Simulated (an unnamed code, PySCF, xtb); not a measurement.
Energy difference R1 → P1 + P2, each structure at its B3LYP-D3(BJ)/def2-TZVP stationary point, reached from a drawn start (curvature not checked).
R1, BrH5OSi (SMILES O.[SiH3]Br) (charge 0, multiplicity 1):
```xyz
8

Si    -0.02844    -0.04442     1.02006
Br     0.07648    -0.12709     3.27715
H      1.37130    -0.02356     0.56161
H     -0.74964     1.19624     0.69608
H     -0.74338    -1.26107     0.60498
O     -0.23342     0.06218    -1.76517
H      0.11927     0.86555    -2.16304
H      0.18782    -0.66784    -2.23177
```
P1, HBr (SMILES Br) (charge 0, multiplicity 1):
```xyz
2

Br     0.00000     0.00000    -0.71240
H      0.00000     0.00000     0.71240
```
P2: H4OSi (SMILES O[SiH3]), charge 0, multiplicity 1.

P less R. No zero-point or thermal terms; no spin–orbit coupling. One arrangement of each flexible species, with no search for the lowest. No counterpoise correction.

Cores are frozen in the correlated methods. In cc and def2 sets filled d and f shells under p-block atoms count as core.

Programs: the unnamed code with Gaussian orbitals; PySCF for the D3/D4 terms; xtb for the GFN methods. All values are computed, each at the level named.

| level | reaction energy (kcal/mol) |
|---|---|
| GFN1-xTB | -6.43 |
| PBE/def2-TZVPPD | 7.09 |
| PBE-D4/def2-TZVPPD | 8.26 |
| BHLYP-D4/def2-TZVPPD | 5.54 |
| CAM-B3LYP/def2-TZVPPD | 3.36 |
| CAM-B3LYP-D4/def2-TZVPPD | 4.46 |
| B2PLYP/def2-TZVPPD | [?] |
| MP2/def2-QZVPPD | [?] |
| CCSD(T)/def2-QZVPPD | [?] |

Question: What belongs in the gaps?

Answer: 
- B2PLYP/def2-TZVPPD, reaction energy (kcal/mol): 4.39
- MP2/def2-QZVPPD, reaction energy (kcal/mol): 6.10
- CCSD(T)/def2-QZVPPD, reaction energy (kcal/mol): 5.63
